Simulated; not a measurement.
Values are calculated unless marked as measured or tabulated.
Q: The mean radii <r> (bohr) of the occupied orbitals of an atom or ion are listed with their occupations. Level of theory: Dirac Kohn-Sham, PBE, spin-unpolarised, spherical densities, point nucleus (a radial shooting solver on a logarithmic mesh with Libxc functionals).

orbital  occ.      <r>
1s1/2       2  0.01196
2s1/2       2  0.04936
2p1/2       2  0.03949
2p3/2       4  0.05089
3s1/2       2   0.1292
3p1/2       2   0.1208
3p3/2       4   0.1412
3d3/2       4   0.1211
3d5/2       6   0.1270
4s1/2       2   0.2788
4p1/2       2   0.2759
4p3/2       4   0.3148
4d3/2       4   0.3084
4d5/2       6   0.3195
4f5/2       6   0.3022
4f7/2       8   0.3075
5s1/2       2   0.5668
5p1/2       2   0.5842
5p3/2       4   0.6659
5d3/2       4   0.7283
5d5/2       6   0.7562
6s1/2       2    1.254
6p1/2       2    1.403
6p3/2       4    1.698
5f5/2       6    1.105
7s1/2       2    3.849
5f7/2       6    1.157

Name the element and its charge. Open shells, if any, fill j = l - 1/2 first.

A: Z = 100, fermium, charge 0: Fm in [Rn] 5f12 7s2. The 1s radius gives Z: for a bare nucleus <r> = (2 gamma + 1)/(2Z) with gamma = sqrt(1 - (Z/c)^2), 0.01184 bohr for Z = 100, and screening makes it slightly larger (0.01196 here). The occupations add up to 100, and the charge is Z minus that.

Timing: the calculation behind this took 0.36 s of wall time on one thread (processor not recorded).
